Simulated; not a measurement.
Two isomers of C3H7B: A = `BC1CC1`, B = `CC1BC1`.

Gas-phase electronic energies from the program, PBE0-D4/def2-TZVP geometries. CBS: MP2 limit from def2 TZ/QZ plus the TZ coupled-cluster correction, frozen cores. Functionals use def2-TZVPP. B3LYP here is the variant with VWN-RPA as its local correlation; programs differ in this.

A:

Z-matrix (Å, degrees):
```
C
C 1 1.534
C 1 1.532 2 57.2
B 1 1.518 2 117.3 3 106.9
H 1 1.085 2 114.1 3 -104.2
H 2 1.082 1 117.2 3 -109.5
H 2 1.083 1 115.5 3 110.2
H 3 1.083 1 115.6 2 -110.1
H 3 1.082 1 117.2 2 109.6
H 4 1.201 1 118.6 2 -33.4
H 4 1.198 1 122.4 2 146.4
```

B:

```xyz
11

C     1.118    0.714   -0.443
C     0.158   -0.437   -0.258
B    -0.414   -0.821    1.103
C    -1.321   -0.160    0.071
H     1.002    1.175   -1.429
H     2.155    0.386   -0.340
H     0.949    1.496    0.303
H     0.304   -1.251   -0.968
H    -0.258   -1.249    2.197
H    -2.078   -0.731   -0.460
H    -1.616    0.877    0.226
```

(1) Which isomer does CCSD(T)/CBS put lower? Give the gap. (Best estimate.)

(2) Give E(B) − E(A) in kJ/mol with CCSD(T)/def2-TZVPP, LDA (SPW92), B3LYP, MP2/def2-TZVPP, CCSD(T)/def2-SVP, HF/def2-TZVPP, CCSD/def2-TZVPP. (Estimate.)

(3) Does the order hold for the free energy at 298.15 K (harmonic terms from PBE0-D4)? (Estimate.)

Largest T1 diagnostic: 0.010.

Answers

(1) The calculation gave: A, by 38.0 kJ/mol.

(2) Computed: CCSD(T)/def2-TZVPP 41.2, LDA (SPW92) 29.7, B3LYP 34.6, MP2/def2-TZVPP 44.2, CCSD(T)/def2-SVP 41.4, HF/def2-TZVPP 41.8, CCSD/def2-TZVPP 40.0. None reverses the order clearly.

(3) Computed: Yes: G(B) − G(A) = +36.1 kJ/mol.

At CCSD(T), def2-SVP lies +3.4 kJ/mol from the extrapolated value and def2-TZVPP +3.2 kJ/mol. Leaving LDA and LC-ωPBE aside and taking each functional with its dispersion term where it has one, the values, not all of them listed here, spread over 8.3 kJ/mol, from B97M-V to PBE-QIDH.

Wall times of runs on species here (11 atoms): PBE0-D4/def2-TZVPP single point (2 runs), 3.2 to 5 s each; LC-wPBE/def2-TZVPP single point (2 runs), 3.1 to 5.5 s each; CCSD(T)/def2-SVP single point (2 runs), 3.8 to 6.5 s each; PBE0-D4/def2-TZVP relaxation (2 runs), 23 to 46 s each; CCSD(T)/def2-TZVPP single point (2 runs), 94 s to 2.6 min each; PBE0-D4/def2-TZVP vibrational analysis (2 runs), 2.6 to 4 min each. They ran on 2 threads of Arm Neoverse N1 or Arm Neoverse V1. The hosts were shared, so the times are rough. The program was a development build.
